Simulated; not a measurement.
Coulomb parameter of the 5f shell of the californium ion Cf2+ in the model configuration [Rn] 5f8.5 7p1.5, as a second difference U = [E(n + 0.25) + E(n - 0.25) - 2 E(n)] / (0.25)^2 with all orbitals relaxed. "Bare": the charge of the atom changes with n. "Screened": the 7p shell takes up the change at fixed total charge, which measures U(5f,5f) + U(7p,7p) - 2 U(5f,7p). All-electron calculation, scalar-relativistic Kohn-Sham, SCAN, spin-unpolarised, spherical densities, finite nucleus; meta-GGA in the generalised Kohn-Sham scheme; Fermi nuclear charge, rms radius 5.84 fm (estimated from 0.836 A^(1/3) + 0.57 fm). Program: a radial shooting solver on a logarithmic mesh with Libxc functionals.

| case | configuration | E - E(n) (eV) |
|---|---|---|
| start | [Rn] 5f8.5 7p1.5 | 0.000 |
| bare +0.25 | [Rn] 5f8.75 7p1.5 | -6.997 |
| bare -0.25 | [Rn] 5f8.25 7p1.5 | 7.910 |
| screened +0.25 | [Rn] 5f8.75 7p1.25 | -4.034 |
| screened -0.25 | [Rn] 5f8.25 7p1.75 | 4.405 |

U(bare) = 14.606 eV, U(screened by 7p) = 5.924 eV, against the Slater integral F0(5f,5f) = 22.383 eV with frozen orbitals.

Time and hardware: 5 timed runs behind this needed 0.12 to 0.13 s of wall time each (median 0.13 s), on one thread (processor not recorded).
